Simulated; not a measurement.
Reactions of GeH₅Sb, SMILES `[GeH3][SbH2]`.

Isolated molecules relaxed with PBE0-D4/def2-TZVP; ΔE leaves out vibrations. CCSD(T)/CBS adds triple-zeta CCSD(T) − MP2 to the extrapolated MP2 energy (def2 sets, frozen cores). This one scheme is used for every species, atoms too. DFT in def2-TZVPP. Open shells (•) are unrestricted, without spin–orbit coupling. Spin–orbit coupling would lower the free atoms: clearly for Ge. def2 core potentials past Kr. Bonds to Ge, In, Sb are less sure, by a few kJ/mol each and by 10 to 20 or more in all where they break to atoms, as the def2 sets lack core-valence functions. Scalar relativity is left out up to krypton. Each species was taken in one conformer, which may not be the lowest.

```json
{"reaction": "`[GeH3][SbH2]` + `C[SiH]([AlH2])Cl` → `C[SiH]([AlH2])[SbH2]` + `[Cl][GeH3]`", "r2SCAN-D4 (kcal/mol)": "2.7", "CCSD(T)/CBS(def2) (kcal/mol)": "3.9"}
{"reaction": "`[GeH3][SbH2]` → Ge• + 5 H• + Sb•", "r2SCAN-D4 (kcal/mol)": "390.6", "CCSD(T)/CBS(def2) (kcal/mol)": "395.2"}
{"reaction": "`[GeH3][SbH2]` + `C[NH][InH2]` → `C[N]([GeH3])[InH2]` + stibine", "r2SCAN-D4 (kcal/mol)": "11.0", "CCSD(T)/CBS(def2) (kcal/mol)": "9.2"}
{"reaction": "`[GeH3][SbH2]` + `OC(O)[SiH3]` → `O[CH]([SiH3])[GeH3]` + `[OH][SbH2]`", "r2SCAN-D4 (kcal/mol)": "7.3", "CCSD(T)/CBS(def2) (kcal/mol)": "4.7"}
{"reaction": "`[GeH3][SbH2]` → stibine + `[GeH2]`", "r2SCAN-D4 (kcal/mol)": "55.7", "CCSD(T)/CBS(def2) (kcal/mol)": "52.9"}
{"reaction": "`[GeH3][SbH2]` + `C1=CN1` → `[GeH3][N]1C=C1` + stibine", "r2SCAN-D4 (kcal/mol)": "15.7", "CCSD(T)/CBS(def2) (kcal/mol)": "15.8"}
{"reaction": "`[GeH3][SbH2]` + `OB(O)CF` → `O[B](O)[SbH2]` + `F[CH2][GeH3]`", "r2SCAN-D4 (kcal/mol)": "19.0", "CCSD(T)/CBS(def2) (kcal/mol)": "17.7"}
{"reaction": "`[GeH3][SbH2]` + `[SiH3]CC[SiH2]Cl` → `[SiH3]C[CH2][GeH3]` + `Cl[SiH2][SbH2]`", "r2SCAN-D4 (kcal/mol)": "8.3", "CCSD(T)/CBS(def2) (kcal/mol)": "7.2"}
{"reaction": "`[GeH3][SbH2]` + `F[SiH](F)Cl` → `F[Si](F)(Cl)[GeH3]` + stibine", "r2SCAN-D4 (kcal/mol)": "8.9", "CCSD(T)/CBS(def2) (kcal/mol)": "10.4"}
{"reaction": "`[GeH3][SbH2]` + `CC(=N)O` → `C/C(O)=[N]\\[SbH2]` + GeH₄", "r2SCAN-D4 (kcal/mol)": "17.0", "CCSD(T)/CBS(def2) (kcal/mol)": "16.4"}
```

Largest T1 diagnostic: 0.016, for `C[NH][InH2]`.

Wall times of runs on species here (3 to 14 atoms): PBE0-D4/def2-TZVPP single point (24 runs), 0.35 to 6.5 s each on 2 to 4 threads, plus one NVIDIA H100 GPU for 3 of the runs; r2SCAN-D4/def2-TZVPP single point (24 runs), 0.75 to 9.5 s each on 2 to 4 threads, plus one NVIDIA H100 GPU for 3 of the runs; CCSD(T)/def2-TZVPP single point (24 runs), 1.2 s to 7.4 min each on 2 to 4 threads, plus one NVIDIA H100 GPU for 3 of the runs; PBE0-D4/def2-TZVP vibrational analysis (21 runs), 3 s to 7.9 min each on 2 to 4 threads, plus one NVIDIA H100 GPU for one of the runs. They ran on various AMD EPYC, Arm Neoverse and Intel Xeon processors (where recorded). Some hosts and some GPUs were shared, and the program was a development build.
